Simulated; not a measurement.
Dispersion coefficients C6 (hartree bohr^6) between ground-configuration atoms and ions, from the Casimir-Polder integral (3/pi) of alpha_A(iw) alpha_B(iw). Method: scalar-relativistic Kohn-Sham, PBE, spin-polarised, spherical densities, finite nucleus; open shells are filled with parallel spins first (spin-orbit coupling, left out, can overturn this in heavy ions); Fermi nuclear charge, rms radius of each element as measured or else 0.836 A^(1/3) + 0.57 fm; computed with a radial shooting solver on a logarithmic mesh with Libxc functionals. Response by self-consistent Sternheimer equations with the Hartree and adiabatic LDA kernel, the relativistic mass of each level held fixed and spin-orbit coupling left out. For heavy and open-shell atoms this level of theory can miss by tens of per cent.

\begin{tabular}{lrrrrrr}
C6 & Sr & Pb2+ & Sc3+ & I+ & Pa & Zr+ \\ \hline
Sr & 2963 &  &  &  &  &  \\
Pb2+ & 375.5 & 91.34 &  &  &  &  \\
Sc3+ & 71.24 & 21.83 & 5.701 &  &  &  \\
I+ & 563.8 & 125.8 & 28.69 & 177.4 &  &  \\
Pa & 2830 & 407.9 & 81.08 & 603.8 & 2768 &  \\
Zr+ & 1118 & 180.7 & 37.30 & 264.2 & 1119 & 461.9 \\
\end{tabular}

Static polarisabilities (bohr^3): Sr ([Kr] 5s2) 187.9, Pb2+ ([Hg]) 13.18, Sc3+ ([Ar]) 2.154, I+ ([Kr] 4d10 5s2 5p4) 20.49, Pa ([Rn] 5f2 6d1 7s2) 160.3, Zr+ ([Kr] 4d2 5s1) 55.05. The combination rule 2 Ca Cb / ((alpha_b/alpha_a) Ca + (alpha_a/alpha_b) Cb) gives 1120 for Sr-Zr+, against 1118 from the integral.

Timing: 6 timed runs behind this needed 0.37 to 2.4 s of wall time each (median 0.96 s), on one thread (processor not recorded).
